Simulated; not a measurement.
All-electron atom: Lu+ in [Xe] 4f14 6s2 (the NIST ground configuration).

Method: scalar-relativistic Kohn-Sham, LDA (Slater exchange, Perdew-Wang correlation), spin-polarised, spherical densities, finite nucleus; Fermi nuclear charge, rms radius 5.37 fm; computed with a radial shooting solver on a logarithmic mesh with Libxc functionals.

Energy parts (eV):
| part | energy |
|---|---|
| total | -395992.45 |
| kinetic | 432457.71 |
| electron-nucleus | -975323.37 |
| Hartree | 154792.96 |
| exchange-correlation | -7919.75 |

Orbitals (lengths in bohr, moments of r in powers of bohr; r(max) is where P^2 peaks; r(90%) holds 90 % of the orbital's charge):
orbital  occ.  eigenvalue (eV)  r(90%)   r(max)      <r^2>
1s          2        -63179.43  0.0351  0.01215  0.0005129
2s          2        -10763.90   0.127  0.06937   0.007930
2p          6        -9476.611   0.119  0.05661   0.006498
3s          2        -2445.665   0.312   0.1959    0.05178
3p          6        -2059.199   0.318   0.1932    0.05232
3d         10        -1593.675   0.299   0.1573    0.04347
4s          2        -493.3357   0.687   0.4462     0.2584
4p          6        -366.4168   0.740   0.4672     0.2940
4d         10        -200.6724   0.824   0.4808     0.3486
4f         14         -18.7743    1.24   0.4678     0.6890
5s          2         -70.1921    1.69    1.042      1.538
5p          6         -40.6555    2.04    1.193      2.184
5d          0          -9.4710    3.75    1.750      6.623
6s          2         -11.2862    4.70    2.837      11.77
6p          0          -6.6793    6.08    3.655      19.61

The highest occupied level is 6s at -11.286 eV. For comparison, the ionisation energy in NIST's Atomic Spectra Database is 14.13 eV (semi-empirical). In exact Kohn-Sham theory the highest level is minus the ionisation energy, but local and semilocal functionals leave it too shallow, through self-interaction and a potential that decays too fast; potentials with the right tail come closer.

Run on one thread of a shared host, so times are rough (Arm Neoverse N1): 0.4 s of CPU time, 0.4 s wall, 16 iterations on 2360 mesh points.
